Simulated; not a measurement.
Relaxation of C2H7AlO (11 atoms, charge 0, multiplicity 1), to a largest force component of 0.015 eV/Å in at most 40 steps.

Computed with RKS PBE-D4/def2-SVP.

```xyz
11
Properties=species:S:1:pos:R:3
C -1.346 1.027 0.347
C -0.153 0.196 0.371
O 0.052 -0.322 -0.926
Al 1.675 -1.382 -0.894
H -2.271 0.462 0.002
H -1.590 1.506 1.344
H -1.224 1.912 -0.375
H -0.284 -0.604 1.100
H 0.710 0.846 0.747
H 3.036 -0.748 -1.151
H 1.462 -2.950 -0.543
```

**Question.** Where does it end, and by what steps?

**Answer.** The forces met the threshold. After 13 steps the energy has fallen by 0.892 eV; H11 moved furthest, 1.15 Å.

| step | energy less start (eV) | largest force component (eV/Å) | accepted |
| --- | --- | --- | --- |
| 0 | 0.0000 | 3.242 | yes |
| 1 | -0.4286 | 1.663 | yes |
| 2 | -0.5743 | 0.911 | yes |
| 3 | -0.6402 | 0.601 | yes |
| 4 | -0.7130 | 0.353 | yes |
| 5 | -0.7718 | 0.266 | yes |
| 6 | -0.8042 | 0.160 | yes |
| 7 | -0.8104 | 0.286 | yes |
| 8 | -0.8592 | 0.164 | yes |
| 9 | -0.8849 | 0.161 | yes |
| 10 | -0.8733 | 0.337 | no |
| 11 | -0.8908 | 0.040 | yes |
| 12 | -0.8911 | 0.077 | yes |
| 13 | -0.8920 | 0.009 | yes |

```xyz
11
Properties=species:S:1:pos:R:3
C -1.306 0.976 0.186
C -0.119 0.220 0.773
O 0.199 -0.914 -0.004
Al 1.540 -1.396 -0.963
H -2.186 0.308 0.096
H -1.583 1.836 0.828
H -1.067 1.363 -0.826
H -0.368 -0.117 1.806
H 0.756 0.910 0.868
H 2.819 -0.439 -1.057
H 1.380 -2.804 -1.686
```

Whether the end is a true minimum wasn't checked by a vibrational analysis.

The run took 15 s on 2 threads of AMD EPYC 9R14 (Zen 4) (shared host), peak memory 0.14 GiB.
